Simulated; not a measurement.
Reactions of `[AlH2][O]C[SiH2]S`.

Program: an electronic-structure code. Geometries: PBE0-D4/def2-TZVP. ΔE: electronic, gas phase. CBS: MP2 limit from def2 TZ/QZ plus the TZ coupled-cluster correction, frozen cores. This one scheme is used for every species, atoms too. For atomizations the MP2-based limit and the directly extrapolated one differ by several kJ/mol either way, and by 10 to 25 for some Ge, Se and Sn compounds, so smaller differences from it don't rank the levels. DFT in def2-TZVPP. B3LYP here is the variant with VWN-RPA as its local correlation; programs differ in this. Open shells (•) are unrestricted, without spin–orbit coupling. Spin–orbit coupling would lower the free atoms: a little for Al, C, O, S, Si. Bonds to Ge are less sure, by a few kJ/mol each and by 10 to 20 or more in all where they break to atoms, as the def2 sets lack core-valence functions. Scalar relativity is left out up to krypton. One conformer a species, not always the lowest. Close contacts that the SMILES don't draw, and that count in the energies: Al···S 2.63 Å in `C[SiH](S)[AlH][OH]`.

```csv
reaction,B3LYP-D4 (kJ/mol),r2SCAN-D4 (kJ/mol),B2PLYP (kJ/mol),ωB97X-V (kJ/mol)
`[AlH2][O]C[SiH2]S` + H₂S → `S[SiH2]S` + `C[O][AlH2]`,-66,-70,-70,-67
`[AlH2][O]C[SiH2]S` → `C[O][AlH][SiH2]S`,-17,-21,-17,-17
`[AlH2][O]C[SiH2]S` + `C=C=N` → `C=C=[N][AlH2]` + `OC[SiH2]S`,17,16,15,18
`[AlH2][O]C[SiH2]S` + `C=C` → `C=C[SiH2]S` + `C[O][AlH2]`,-14,-16,-18,-15
`[AlH2][O]C[SiH2]S` → `C[O][AlH2]` + `[SiH]S`,145,162,141,165
`[AlH2][O]C[SiH2]S` + `C=C[SiH2][GeH3]` → `S[SiH2][SiH2][GeH3]` + `C=CC[O][AlH2]`,2,-1,4,0
`[AlH2][O]C[SiH2]S` → Al• + C• + 7 H• + O• + S• + Si•,3909,3929,3862,3947
`[AlH2][O]C[SiH2]S` + CH₃SH → `C[S][AlH2]` + `OC[SiH2]S`,31,24,30,26
`[AlH2][O]C[SiH2]S` + `NC([SiH3])[SiH2]Cl` → `[AlH2][O]C[SiH2][SiH3]` + `NC(S)[SiH2]Cl`,98,97,99,99
`[AlH2][O]C[SiH2]S` → `C[SiH](S)[AlH][OH]`,-101,-120,-103,-102
```

(1) Give the CCSD(T)/CBS values in the same order. (Best estimate.)

Largest T1 diagnostic: 0.018, for Al•.

## Answers

(1) Computed: -68, -18, 18, -15, 153, 1, 3929, 24, 101, -113 kJ/mol.

Wall times of runs on species here (3 to 14 atoms): PBE0-D4/def2-TZVPP single point (20 runs), 0.25 to 5.5 s each on 2 to 4 threads; B3LYP-D4/def2-TZVPP single point (20 runs), 0.25 to 8.1 s each on 2 to 4 threads; PBE0-D4/def2-TZVP relaxation (20 runs), 0.6 s to 2.6 min each on 2 to 4 threads; CCSD(T)/def2-TZVPP single point (20 runs), 0.3 s to 17 min each on 2 to 4 threads, plus one NVIDIA H100 GPU for one of the runs. They ran on various AMD EPYC, Arm Neoverse and Intel Xeon processors (where recorded). Some hosts and some GPUs were shared, and the program was a development build.
